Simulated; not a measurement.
Values are calculated unless marked as measured or tabulated.
Question: Valence configurations of At III. Code: a radial shooting solver on a logarithmic mesh with Libxc functionals. Model: scalar-relativistic Kohn-Sham, PBE, spin-polarised, spherical densities, finite nucleus; open shells are filled with parallel spins first (spin-orbit coupling, left out, can overturn this in heavy ions); Fermi nuclear charge, rms radius 5.5391 fm. Order these by energy: [Xe] 4f14 5d8 6s2 6p5; [Xe] 4f14 5d9.5 6s2 6p3.5; [Xe] 4f12 5d10 6s1.5 6p5.5; [Xe] 4f12 5d10 6s2 6p5; [Xe] 4f14 5d10 6p5; [Xe] 4f14 5d10 6s1 6p4; [Hg] 6p3; [Xe] 4f12 5d9 6s2 6p6; [Xe] 4f14 5d9 6s2 6p4; [Xe] 4f12.5 5d9.5 6s2 6p5.

Answer: From the lowest, in eV above it: [Hg] 6p3 0.000; [Xe] 4f14 5d10 6s1 6p4 14.358; [Xe] 4f14 5d9.5 6s2 6p3.5 18.651; [Xe] 4f14 5d10 6p5 30.338; [Xe] 4f14 5d9 6s2 6p4 37.991; [Xe] 4f14 5d8 6s2 6p5 78.711; [Xe] 4f12.5 5d9.5 6s2 6p5 332.01; [Xe] 4f12 5d10 6s2 6p5 422.43; [Xe] 4f12 5d10 6s1.5 6p5.5 430.53; [Xe] 4f12 5d9 6s2 6p6 470.99. NIST lists [Hg] 6p3 as the ground configuration; this level of theory agrees among the configurations tried. The energies are those of spherical high-spin densities, not of single terms.

Run times: 10 timed runs behind this took 0.27 to 0.29 s of wall time each (median 0.29 s), on one thread (processor not recorded).
